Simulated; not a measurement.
WC₃N₆O₃⁺, that is fac-W(N2)3(CO)3 with one electron fewer. Charge 1, multiplicity 2. Geometry PBE-D4/def2-SVP, that of the neutral singlet; atoms count from 1.

```xyz
13

W    -0.017    0.016   -0.016
N     0.326    0.226    2.071
N     0.506    0.338    3.178
C    -0.334   -0.195   -2.002
O    -0.523   -0.308   -3.144
N    -0.204   -2.080    0.282
N    -0.304   -3.192    0.440
C     0.173    2.010   -0.291
O     0.274    3.157   -0.455
N     2.074   -0.264   -0.274
N     3.183   -0.412   -0.412
C    -2.006    0.274    0.241
O    -3.150    0.429    0.381
```

In the def2 sets W takes a core potential; there is no spin–orbit coupling. Single mean-field runs in def2-TZVP are fitted with def2-universal-jkfit.

Estimate the Mulliken populations from the PBE0/def2-TZVP orbitals of the program.


```tsv
atom	charge (e)	spin (α − β)	d electrons
W1	0.48	0.85	4.56
N2	0.02	-0.04	–
N3	0.03	0.04	–
C4	0.15	-0.02	–
O5	-0.03	0.04	–
N6	0.01	-0.05	–
N7	0.04	0.07	–
C8	0.14	-0.03	–
O9	-0.02	0.08	–
N10	0.01	-0.05	–
N11	0.04	0.07	–
C12	0.14	-0.03	–
O13	-0.02	0.08	–
```
Mulliken values depend strongly on the basis.

Where does the spin sit?

Summed by element: W 0.85, N 0.05, C -0.09, O 0.19, of 1 unpaired in all. Largest on single atoms: W1 0.85, O9 0.08, O13 0.08.

And the Mayer bond orders between heavy atoms (over 0.3)?

W1–N2 0.43 (2.13 Å); W1–C4 1.10 (2.02 Å); W1–N6 0.42 (2.13 Å); W1–C8 1.08 (2.02 Å); W1–N10 0.42 (2.13 Å); W1–C12 1.08 (2.02 Å); N2–N3 2.62 (1.13 Å); C4–O5 2.37 (1.16 Å); N6–N7 2.62 (1.13 Å); C8–O9 2.37 (1.16 Å); N10–N11 2.62 (1.13 Å); C12–O13 2.37 (1.16 Å).
